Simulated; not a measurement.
Reactions of C$_{2}$H$_{6}$FInO, SMILES `C[O][InH][CH2]F`.

Gas-phase electronic energies from the program, PBE0-D4/def2-TZVP geometries. CCSD(T)/CBS is the MP2 limit (def2-TZVPP, def2-QZVPP) plus CCSD(T) − MP2 in def2-TZVPP, frozen cores. This one scheme is used for every species. Functionals use def2-TZVPP. Elements past krypton have def2 core potentials. For In outer-core shells are correlated without core-valence functions, which leaves a few kJ/mol of doubt a bond. Each species was taken in one conformer, which may not be the lowest.

| reaction | CCSD(T)/CBS(def2) (eV) |
| --- | --- |
| `C[O][InH][CH2]F` + H₂ → `C[O][InH][CH3]` + H–F | -1.52 |
| `C[O][InH][CH2]F` + BH₃ → `[BH2][InH][CH2]F` + CH₃OH | 0.43 |
| `C[O][InH][CH2]F` → `F[CH2][InH2]` + `C=O` | ? |
| `C[O][InH][CH2]F` + CH₃OH → `C[O][InH][O]C` + `CF` | -0.72 |
| `C[O][InH][CH2]F` + `CNC` → `CN(C)CF` + `C[O][InH2]` | -0.29 |
| `C[O][InH][CH2]F` + `OCCCF` → `FCCCOCF` + `C[O][InH2]` | -0.09 |
| `C[O][InH][CH2]F` + `CC` → `C[O][InH][CH3]` + `CCF` | -0.47 |
| `C[O][InH][CH2]F` + HCl → `C[O][InH][Cl]` + `CF` | ? |
| `C[O][InH][CH2]F` + H₂ → `C[O][InH2]` + `CF` | -0.61 |
| `C[O][InH][CH2]F` + SiH₄ → `F[CH2][InH][SiH3]` + CH₃OH | ? |

(1) Fill in the missing values. (Estimate.)

Largest T1 diagnostic: 0.017, for `C[O][InH2]`.

Answers

(1) Computed: `C[O][InH][CH2]F` → `F[CH2][InH2]` + `C=O`: +1.53 eV; `C[O][InH][CH2]F` + HCl → `C[O][InH][Cl]` + `CF`: -1.74 eV; `C[O][InH][CH2]F` + SiH₄ → `F[CH2][InH][SiH3]` + CH₃OH: +0.09 eV.

Wall-clock times of runs on species here (2 to 15 atoms): PBE0-D4/def2-TZVPP single point (22 runs), 0.05 to 4 s each on 2 to 4 threads, plus one NVIDIA H100 GPU for one of the runs; PBE0-D4/def2-TZVP vibrational analysis (18 runs), 0.15 s to 3.9 min each on 2 to 4 threads. They ran on various AMD EPYC, Arm Neoverse and Intel Xeon processors (where recorded). Some hosts and some GPUs were shared, and the program was a development build.
